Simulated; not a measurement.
## Cost against result

Saddle point of CH$_{6}$AlBrO, closed shell (CH₅AlO ([CH3][AlH][OH]) + HBr → CH₄AlBrO ([CH3][Al]([OH])[Br]) + H₂; bonds formed: H2–H5; dative contacts that become bonds: Al1–Br6; bonds broken: Al1–H2, H5–Br6), PBE0-D4/def2-TZVP structure:

```csv
atom,x (Å),y (Å),z (Å)
Al1,-0.3108,-0.3552,0.2085
H2,0.5891,-1.6130,0.7245
C3,0.0002,0.4523,-1.5232
O4,-1.7497,-0.0617,1.0570
H5,1.4736,-0.6060,1.4516
Br6,1.7947,0.8008,1.8167
H7,-0.5297,-0.0963,-2.3082
H8,1.0619,0.4573,-1.7809
H9,-0.3617,1.4834,-1.5421
H10,-1.9674,-0.4616,1.8962
```

Barriers are electronic and count from the start structure reached by relaxing down the imaginary mode.

Basis: as named in each row; cores frozen in the correlated methods. Filled d shells of the heavier atoms are correlated. The def2 sets are not built for correlating such inner shells, so the correlated values are less sure here. B3LYP uses VWN-RPA correlation. Extrapolation: Hartree–Fock as exp(−7.88 √X), correlation as X^−2.97.

Times are rough, for one single point on 8 threads of a shared host (Intel Xeon Platinum 8375C).

The estimate by CCSD(T) at an estimated basis limit (MP2 extrapolated from triple and quadruple zeta, plus CCSD(T) − MP2 in triple zeta) is 3.60 kcal/mol.

| method | basis | time (s) | barrier (kcal/mol) | method less estimate |
| --- | --- | --- | --- | --- |
| HF | STO-3G | under 1 | 17.45 | 13.85 |
| PBE-D4 | STO-3G | under 1 | 4.73 | 1.13 |
| SPW92 | def2-SVP | under 1 | -3.48 | -7.08 |
| PBE-D4 | def2-SVP | under 1 | -0.90 | -4.50 |
| B3LYP-D4 | 6-31G | under 1 | 4.09 | 0.49 |
| SPW92 | def2-TZVPP | under 1 | -3.03 | -6.63 |
| PBE0-D4 | def2-SVP | 1 | 1.00 | -2.60 |
| PBE-D4 | def2-TZVPP | 1 | -0.64 | -4.24 |
| BLYP-D4 | def2-TZVPP | 1 | 0.87 | -2.74 |
| B3LYP-D4 | def2-TZVPP | 1 | 2.01 | -1.59 |
| PBE0-D4 | def2-TZVPP | 1 | 0.98 | -2.62 |
| BHLYP-D4 | def2-TZVPP | 1 | 3.91 | 0.31 |
| CAM-B3LYP-D4 | def2-TZVPP | 2 | 3.02 | -0.58 |
| r2SCAN-D4 | def2-TZVPP | 2 | 0.18 | -3.42 |
| wB97M-V | def2-SVP | 3 | 3.13 | -0.48 |
| PBE-QIDH | def2-TZVPP | 3 | 2.54 | -1.06 |
| B2PLYP | def2-TZVPP | 3 | 2.82 | -0.78 |
| wB97X-V | def2-TZVPP | 3 | 3.70 | 0.10 |
| RPA on PBE | def2-TZVPP | 3 | 4.91 | 1.31 |
| r2SCAN0-D4 | def2-TZVPP | 3 | 1.42 | -2.19 |
| wB97M-V | def2-TZVPP | 3 | 3.47 | -0.13 |
| B97M-V | def2-TZVPP | 4 | 2.75 | -0.85 |
| CCSD(T) | def2-SVP | 4 | 4.84 | 1.24 |
| MP2 | def2-QZVPP | 12 | 3.10 | -0.50 |
| CCSD(T) | def2-TZVPP | 55 | 3.90 | 0.30 |

All methods are single points on the PBE0-D4 structures; a negative value means that the method puts the saddle structure below the start.

No T1 diagnostic of these runs exceeds 0.010.

Labels in which every atom is bracketed show which atoms are joined, not bond orders.
